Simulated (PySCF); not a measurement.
From PBE to CCSD(T): MNa along the halogens

PBE and CCSD(T) in PySCF with def2-SVPD on every atom (core potentials on I, At), for the lowest determinant that a PBE0 search found; no spin–orbit coupling.

| molecule | state (unpaired electrons) | PBE Re (Å) | PBE ωe (cm⁻¹) | PBE De (eV) | CCSD(T) Re (Å) | CCSD(T) ωe (cm⁻¹) | CCSD(T) De (eV) |
| --- | --- | --- | --- | --- | --- | --- | --- |
| NaF | singlet (closed shell) | 1.958 | 510 | 5.06 | 1.956 | 518 | 4.92 |
| NaCl | singlet (closed shell) | 2.390 | 352 | 4.19 | 2.419 | 346 | 4.09 |
| NaI | singlet (closed shell) | 2.745 | 244 | 3.26 | ? | ? | ? |
| NaAt | singlet (closed shell) | 2.828 | 226 | 3.01 | 2.868 | 223 | 2.98 |

(1) Estimate the CCSD(T) values of NaI by adding the mean shift from PBE to CCSD(T) of the other rows, and compare with the calculation.

(2) What are the mean differences of PBE from CCSD(T) over the whole series?

In a basis of this size CCSD(T) is itself not converged; it tends to give bonds that are too long and too weak.

Correlated steps freeze the inner cores (2 to 6 orbitals); shallow outer-core shells are correlated. Correlated levels converge slowly with the basis: in double zeta they bind strong bonds too weakly, by up to about 1 eV, and carry superposition errors of some tenths. These are scalar-relativistic numbers at best; spin–orbit coupling would shift them, the dissociation energy most. Where the molecule has an RHF reference, its open-shell atoms are computed with UHF.

Answers

(1) The mean shifts are +2.2 pm, -0 cm⁻¹ and -0.09 eV, which give 2.767 Å, 244 cm⁻¹ and 3.17 eV. CCSD(T)/def2-SVPD gives Re = 2.785 Å, ωe = 241 cm⁻¹, De = 3.22 eV.

(2) Re -2.7 pm, ωe +1 cm⁻¹, De +0.08 eV.
